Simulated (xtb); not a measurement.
xtb input (GFN2-xTB):

```bash
xtb mol.xyz --gfn 2 --sp --chrg 0 --uhf 1
```
mol.xyz:
```
9

C     -1.56289751     0.07488891    -0.02921117
C     -0.35967586    -0.44105238    -0.71570794
C      0.95593966    -0.09731581    -0.06182134
O      1.07916202     0.54670366     0.94593619
H     -1.46340044     0.65405543     0.87601448
H     -2.54601833    -0.12457396    -0.42903952
H     -0.29230953    -0.09028344    -1.75903592
H     -0.37919533    -1.53842485    -0.82296003
H      1.84742969    -0.49352672    -0.59202579
```

Output:

```
-----------------------------------------------------------
     |                   =====================                   |
     |                           x T B                           |
     |                   =====================                   |
     |                         S. Grimme                         |
     |          Mulliken Center for Theoretical Chemistry        |
     |                    University of Bonn                     |
      -----------------------------------------------------------

   xtb is free software: you can redistribute it and/or modify it under
   the terms of the GNU Lesser General Public License as published by
   the Free Software Foundation, either version 3 of the License, or
   (at your option) any later version.

   xtb is distributed in the hope that it will be useful,
   but WITHOUT ANY WARRANTY; without even the implied warranty of
   MERCHANTABILITY or FITNESS FOR A PARTICULAR PURPOSE.  See the
   GNU Lesser General Public License for more details.

   Cite this work as:
   * C. Bannwarth, E. Caldeweyher, S. Ehlert, A. Hansen, P. Pracht,
     J. Seibert, S. Spicher, S. Grimme, WIREs Comput. Mol. Sci., 2020, 11,
     e01493. DOI: 10.1002/wcms.1493

   for GFN2-xTB:
   * C. Bannwarth, S. Ehlert and S. Grimme., J. Chem. Theory Comput., 2019,
     15, 1652-1671. DOI: 10.1021/acs.jctc.8b01176
   for GFN1-xTB:
   * S. Grimme, C. Bannwarth, P. Shushkov, J. Chem. Theory Comput., 2017,
     13, 1989-2009. DOI: 10.1021/acs.jctc.7b00118
   for GFN0-xTB:
   * P. Pracht, E. Caldeweyher, S. Ehlert, S. Grimme, ChemRxiv, 2019, preprint.
     DOI: 10.26434/chemrxiv.8326202.v1
   for GFN-FF:
   * S. Spicher and S. Grimme, Angew. Chem. Int. Ed., 2020, 59, 15665-15673.
     DOI: 10.1002/anie.202004239

   for ALPB and GBSA implicit solvation:
   * S. Ehlert, M. Stahn, S. Spicher, S. Grimme, J. Chem. Theory Comput.,
     2021, 17, 4250-4261. DOI: 10.1021/acs.jctc.1c00471

   for ddCOSMO and CPCM-X implicit solvation:
   * M. Stahn, S. Ehlert, S. Grimme, J. Phys. Chem. A,
     2023, XX, XXXX-XXXX. DOI: 10.1021/acs.jpca.3c04382

   for DFT-D4:
   * E. Caldeweyher, C. Bannwarth and S. Grimme, J. Chem. Phys., 2017,
     147, 034112. DOI: 10.1063/1.4993215
   * E. Caldeweyher, S. Ehlert, A. Hansen, H. Neugebauer, S. Spicher,
     C. Bannwarth and S. Grimme, J. Chem. Phys., 2019, 150, 154122.
     DOI: 10.1063/1.5090222
   * E. Caldeweyher, J.-M. Mewes, S. Ehlert and S. Grimme, Phys. Chem. Chem. Phys.
     2020, 22, 8499-8512. DOI: 10.1039/D0CP00502A

   for sTDA-xTB:
   * S. Grimme and C. Bannwarth, J. Chem. Phys., 2016, 145, 054103.
     DOI: 10.1063/1.4959605

   in the mass-spec context:
   * V. Asgeirsson, C. Bauer and S. Grimme, Chem. Sci., 2017, 8, 4879.
[...]
 integral evaluation            ...        0 min,  0.001 sec ( 13.630%)
 iterations                     ...        0 min,  0.003 sec ( 51.364%)
 molecular gradient             ...        0 min,  0.002 sec ( 26.984%)
 printout                       ...        0 min,  0.000 sec (  3.155%)

         :::::::::::::::::::::::::::::::::::::::::::::::::::::
         ::                     SUMMARY                     ::
         :::::::::::::::::::::::::::::::::::::::::::::::::::::
         :: total energy             -12.918154248579 Eh    ::
         :: gradient norm              0.014041514203 Eh/a0 ::
         :: HOMO-LUMO gap              1.665310209088 eV    ::
         ::.................................................::
         :: SCC energy               -13.072351736456 Eh    ::
         :: -> isotropic ES            0.022961172596 Eh    ::
         :: -> anisotropic ES          0.002068494256 Eh    ::
         :: -> anisotropic XC          0.006943968386 Eh    ::
         :: -> dispersion             -0.003592198066 Eh    ::
         :: repulsion energy           0.154197487877 Eh    ::
         :: add. restraining           0.000000000000 Eh    ::
         :: total charge              -0.000000000000 e     ::
         :::::::::::::::::::::::::::::::::::::::::::::::::::::

           -------------------------------------------------
          |                Property Printout                |
           -------------------------------------------------

    * Orbital Energies and Occupations

         #    Occupation            Energy/Eh            Energy/eV
      -------------------------------------------------------------
         1        2.0000           -0.7182150             -19.5436
         2        2.0000           -0.6491871             -17.6653
         3        2.0000           -0.6083834             -16.5550
         4        2.0000           -0.5696540             -15.5011
         5        2.0000           -0.5643562             -15.3569
         6        2.0000           -0.5482757             -14.9193
         7        2.0000           -0.5185510             -14.1105
         8        2.0000           -0.4953123             -13.4781
         9        2.0000           -0.4864984             -13.2383
        10        2.0000           -0.4621030             -12.5745
        11        2.0000           -0.4070445             -11.0762
        12        1.0000           -0.3238726              -8.8130 (HOMO)
        13                         -0.2626736              -7.1477 (LUMO)
Note: The following floating-point exceptions are signalling: IEEE_UNDERFLOW_FLAG IEEE_DENORMAL
normal termination of xtb
        14                          0.0580615               1.5799
        15                          0.1061122               2.8875
        16                          0.1537150               4.1828
        17                          0.1699394               4.6243
        18                          0.1953648               5.3161
        19                          0.2575293               7.0077
        20                          0.3315755               9.0226
        21                          0.6047038              16.4548
      -------------------------------------------------------------
                  HL-Gap            0.0611990 Eh            1.6653 eV
             Fermi-level           -0.3293658 Eh           -8.9625 eV

     #   Z          covCN         q      C6AA      α(0)
     1   6 C        2.832    -0.103    30.595     9.064
     2   6 C        3.800    -0.069    21.818     6.650
     3   6 C        2.756     0.209    23.566     7.949
     4   8 O        0.856    -0.320    20.150     6.018
     5   1 H        0.926     0.066     2.130     2.282
     6   1 H        0.926     0.042     2.417     2.431
     7   1 H        0.923     0.080     1.976     2.198
     8   1 H        0.923     0.080     1.976     2.198
     9   1 H        0.922     0.014     2.824     2.628

 Mol. C6AA /au·bohr⁶  :        727.802431
 Mol. C8AA /au·bohr⁸  :      16104.531317
 Mol. α(0) /au        :         41.420645

Wiberg/Mayer (AO) data.
largest (>0.10) Wiberg bond orders for each atom

 ---------------------------------------------------------------------------
     #   Z sym  total        # sym  WBO       # sym  WBO       # sym  WBO
 ---------------------------------------------------------------------------
     1   6 C    3.177 --     2 C    1.100     6 H    0.984     5 H    0.980
     2   6 C    3.997 --     1 C    1.100     3 C    1.006     7 H    0.908
                             8 H    0.908
     3   6 C    3.923 --     4 O    1.916     2 C    1.006     9 H    0.933
     4   8 O    2.097 --     3 C    1.916
     5   1 H    0.996 --     1 C    0.980
     6   1 H    0.998 --     1 C    0.984
     7   1 H    0.993 --     2 C    0.908
     8   1 H    0.993 --     2 C    0.908
     9   1 H    1.000 --     3 C    0.933
 ---------------------------------------------------------------------------

Topologies differ in total number of bonds
Writing topology from bond orders to xtbtopo.mol

molecular dipole:
                 x           y           z       tot (Debye)
 q only:       -0.362      -0.515      -0.831
   full:       -0.314      -0.667      -1.060       3.282
molecular quadrupole (traceless):
                xx          xy          yy          xz          yz          zz
 q only:       -0.144      -1.183       0.260      -1.869      -0.146      -0.116
  q+dip:        0.337      -1.642      -0.075      -2.483       0.158      -0.262
   full:       -0.253      -1.530       0.643      -2.489      -0.789      -0.390

           -------------------------------------------------
          | TOTAL ENERGY              -12.918154248579 Eh   |
          | GRADIENT NORM               0.014041514203 Eh/α |
          | HOMO-LUMO GAP               1.665310209088 eV   |
           -------------------------------------------------

------------------------------------------------------------------------
------------------------------------------------------------------------
 total:
 SCF:
```
